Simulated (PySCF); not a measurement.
PySCF was given this input:
```python
from pyscf import gto, scf, dft

mol = gto.Mole()
mol.atom = '''
    F    -1.55699791   -1.01206517    0.07374414
    C    -0.85015423    0.02709998    0.00640006
    F    -1.49079797    1.10534875   -0.09839782
    Br    0.92945966   -0.02863292    0.00524237
'''
mol.basis = 'sto-3g'
mol.charge = 1
mol.verbose = 3
mol.build()

mf = dft.RKS(mol)
mf.xc = 'm062x'
mf.kernel()
```

**Question.** What does this run give for the Mulliken (on the basis functions themselves) charges in atom order, number of basis functions, HOMO-LUMO gap, nuclear repulsion energy, total energy?

**Answer.** 
```yaml
Mulliken (on the basis functions themselves) charges in atom order: F1 0.09, C2 0.35, F3 0.09, Br4 0.47
number_of_basis_functions: 33
HOMO-LUMO gap: 8.59 eV
nuclear_repulsion_energy: 252.6302 Eh
total_energy: -2780.184552 Ha
```
